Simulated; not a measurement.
# Molecular dynamics of Th₁₆HS

The input (input.yaml):

```yaml
accuracy: low
crystal:
  lattice:
    - [10.16, 0.0, 0.0]
    - [0.0, 7.184205, 0.0]
    - [0.0, 0.0, 18.388154]
  atoms:
    - { symbol: Th, position: [0.25, 0.25, 0.0543828] }
    - { symbol: Th, position: [0.75, 0.25, 0.0543828] }
    - { symbol: Th, position: [0.25, 0.75, 0.0543828] }
    - { symbol: Th, position: [0.75, 0.75, 0.0543828] }
    - { symbol: Th, position: [-0.00404993, -0.00117608, 0.14603214] }
    - { symbol: Th, position: [0.50272821, -6.1e-07, 0.13812902] }
    - { symbol: Th, position: [-0.00197455, 0.5006803, 0.14136168] }
    - { symbol: Th, position: [0.50249039, 0.49961699, 0.14402441] }
    - { symbol: Th, position: [0.25155704, 0.24935069, 0.24049857] }
    - { symbol: Th, position: [0.74854695, 0.2503795, 0.2444307] }
    - { symbol: Th, position: [0.25390759, 0.75075413, 0.23988176] }
    - { symbol: Th, position: [0.74528373, 0.7487536, 0.24503161] }
    - { symbol: Th, position: [0.01716552, 0.00181779, 0.33742177] }
    - { symbol: Th, position: [0.5032553, 3.651e-05, 0.32756511] }
    - { symbol: Th, position: [0.00210104, 0.49738587, 0.33109567] }
    - { symbol: Th, position: [0.47725439, 0.49950954, 0.33508993] }
    - { symbol: S, position: [0.0215785, 0.25790017, 0.45875797] }
    - { symbol: H, position: [-0.10805024, 0.24776841, 0.47802778] }
basis:
  ecutwfc: 420.0
kpoints:
  mp_grid: { grid: [2, 2, 1] }
hamiltonian:
  xc: pbe
scf:
  occupations: { method: fermi_dirac, width: 0.15 }
  lower_state_search: "off"
  max_iter: 99
md:
  timestep: 0.5
  n_steps: 200
  ensemble: nvt_nose_hoover
  temperature: 900.0
  initial_velocities: zero
  seed: 221628
  nose_hoover: { tau: 100.0, chain_length: 1 }
  constraints: [{ sites: [0, 1, 2, 3] }]
```

Command:

```bash
$ dft run input.yaml --threads 4 --pin off --max-ram 10240MiB --backend cpu --events-out ev --progress --plain --runs-dir out
```

It starts from a partly relaxed structure (largest force component 0.07 eV/Å).

Output, in part (one step line in 7):

```
md step     0: t =     0.00 fs  T =     0.0 K  F+E_penalty+E_count = -212647.32511711 eV  E_kin = 0.000000 eV  conserved = -212647.32511711 eV  (13 SCF iters)
md step     7: t =     3.50 fs  T =     0.1 K  F+E_penalty+E_count = -212647.32523041 eV  E_kin = 0.000112 eV  conserved = -212647.32511867 eV  (3 SCF iters)
md step    14: t =     7.00 fs  T =     0.0 K  F+E_penalty+E_count = -212647.32512638 eV  E_kin = 0.000009 eV  conserved = -212647.32511715 eV  (2 SCF iters)
md step    21: t =    10.50 fs  T =     0.1 K  F+E_penalty+E_count = -212647.32523547 eV  E_kin = 0.000118 eV  conserved = -212647.32511856 eV  (4 SCF iters)
md step    28: t =    14.00 fs  T =     0.0 K  F+E_penalty+E_count = -212647.32515039 eV  E_kin = 0.000034 eV  conserved = -212647.32511728 eV  (3 SCF iters)
md step    35: t =    17.50 fs  T =     0.1 K  F+E_penalty+E_count = -212647.32524214 eV  E_kin = 0.000126 eV  conserved = -212647.32511844 eV  (4 SCF iters)
md step    42: t =    21.00 fs  T =     0.0 K  F+E_penalty+E_count = -212647.32518258 eV  E_kin = 0.000068 eV  conserved = -212647.32511747 eV  (2 SCF iters)
md step    49: t =    24.50 fs  T =     0.1 K  F+E_penalty+E_count = -212647.32524176 eV  E_kin = 0.000129 eV  conserved = -212647.32511817 eV  (3 SCF iters)
md step    56: t =    28.00 fs  T =     0.1 K  F+E_penalty+E_count = -212647.32521458 eV  E_kin = 0.000104 eV  conserved = -212647.32511768 eV  (2 SCF iters)
md step    63: t =    31.50 fs  T =     0.1 K  F+E_penalty+E_count = -212647.32523751 eV  E_kin = 0.000130 eV  conserved = -212647.32511791 eV  (3 SCF iters)
md step    70: t =    35.00 fs  T =     0.1 K  F+E_penalty+E_count = -212647.32524858 eV  E_kin = 0.000143 eV  conserved = -212647.32511794 eV  (3 SCF iters)
md step    77: t =    38.50 fs  T =     0.1 K  F+E_penalty+E_count = -212647.32523014 eV  E_kin = 0.000129 eV  conserved = -212647.32511757 eV  (3 SCF iters)
md step    84: t =    42.00 fs  T =     0.1 K  F+E_penalty+E_count = -212647.32528363 eV  E_kin = 0.000186 eV  conserved = -212647.32511816 eV  (2 SCF iters)
md step    91: t =    45.50 fs  T =     0.1 K  F+E_penalty+E_count = -212647.32523085 eV  E_kin = 0.000140 eV  conserved = -212647.32511728 eV  (3 SCF iters)
md step    98: t =    49.00 fs  T =     0.1 K  F+E_penalty+E_count = -212647.32532605 eV  E_kin = 0.000239 eV  conserved = -212647.32511842 eV  (3 SCF iters)
md step   105: t =    52.50 fs  T =     0.1 K  F+E_penalty+E_count = -212647.32524050 eV  E_kin = 0.000163 eV  conserved = -212647.32511702 eV  (3 SCF iters)
md step   112: t =    56.00 fs  T =     0.2 K  F+E_penalty+E_count = -212647.32536815 eV  E_kin = 0.000297 eV  conserved = -212647.32511855 eV  (2 SCF iters)
md step   119: t =    59.50 fs  T =     0.1 K  F+E_penalty+E_count = -212647.32525831 eV  E_kin = 0.000200 eV  conserved = -212647.32511681 eV  (3 SCF iters)
md step   126: t =    63.00 fs  T =     0.2 K  F+E_penalty+E_count = -212647.32540474 eV  E_kin = 0.000356 eV  conserved = -212647.32511864 eV  (2 SCF iters)
md step   133: t =    66.50 fs  T =     0.1 K  F+E_penalty+E_count = -212647.32527761 eV  E_kin = 0.000244 eV  conserved = -212647.32511671 eV  (3 SCF iters)
md step   140: t =    70.00 fs  T =     0.2 K  F+E_penalty+E_count = -212647.32542620 eV  E_kin = 0.000407 eV  conserved = -212647.32511861 eV  (4 SCF iters)
md step   147: t =    73.50 fs  T =     0.2 K  F+E_penalty+E_count = -212647.32529603 eV  E_kin = 0.000296 eV  conserved = -212647.32511666 eV  (3 SCF iters)
md step   154: t =    77.00 fs  T =     0.2 K  F+E_penalty+E_count = -212647.32543034 eV  E_kin = 0.000449 eV  conserved = -212647.32511843 eV  (2 SCF iters)
md step   161: t =    80.50 fs  T =     0.2 K  F+E_penalty+E_count = -212647.32531642 eV  E_kin = 0.000357 eV  conserved = -212647.32511675 eV  (3 SCF iters)
md step   168: t =    84.00 fs  T =     0.3 K  F+E_penalty+E_count = -212647.32542661 eV  E_kin = 0.000493 eV  conserved = -212647.32511818 eV  (2 SCF iters)
md step   175: t =    87.50 fs  T =     0.2 K  F+E_penalty+E_count = -212647.32534866 eV  E_kin = 0.000441 eV  conserved = -212647.32511694 eV  (3 SCF iters)
md step   182: t =    91.00 fs  T =     0.3 K  F+E_penalty+E_count = -212647.32541860 eV  E_kin = 0.000544 eV  conserved = -212647.32511774 eV  (3 SCF iters)
md step   189: t =    94.50 fs  T =     0.3 K  F+E_penalty+E_count = -212647.32539444 eV  E_kin = 0.000553 eV  conserved = -212647.32511720 eV  (3 SCF iters)
md step   196: t =    98.00 fs  T =     0.3 K  F+E_penalty+E_count = -212647.32541732 eV  E_kin = 0.000619 eV  conserved = -212647.32511729 eV  (2 SCF iters)
md step   200: t =   100.00 fs  T =     0.3 K  F+E_penalty+E_count = -212647.32534213 eV  E_kin = 0.000568 eV  conserved = -212647.32511608 eV  (4 SCF iters)
```

The run went to its last step. The conserved energy stayed within 0.00012 meV per atom of its start (net change 5.6e-05 meV per atom), so the integration is sound. The mean temperature of the second half is 100 % below the set value. A run of 0.1 ps of so small a system gives no equilibrium averages. Limits of this set-up: coarse k mesh, thin slab, slab without dipole correction, odd electron count without spin, a typed lattice constant that wasn't relaxed here, low accuracy level.

Mean squared displacements from the first frame to the last: Th 0.00 Å², S 0.00 Å², H 0.00 Å².

Last frame:

```xyz
18
Lattice="10.1600 0.0000 0.0000 0.0000 7.1842 0.0000 0.0000 0.0000 18.3882" Properties=species:S:1:pos:R:3
Th 2.540 1.796 1.000
Th 7.620 1.796 1.000
Th 2.540 5.388 1.000
Th 7.620 5.388 1.000
Th -0.041 -0.010 2.687
Th 5.109 0.000 2.543
Th -0.019 3.597 2.600
Th 5.106 3.589 2.649
Th 2.554 1.793 4.422
Th 7.605 1.799 4.494
Th 2.581 5.393 4.411
Th 7.573 5.380 4.505
Th 0.169 0.012 6.203
Th 5.115 -0.001 6.024
Th 0.023 3.573 6.087
Th 4.848 3.590 6.159
S 0.221 1.863 8.435
H -1.089 1.801 8.790
```

Run time: 14 min on 4 threads of Intel(R) Xeon(R) 6975P-C (Granite Rapids), with other jobs on the host, peak memory 4.2 GiB.
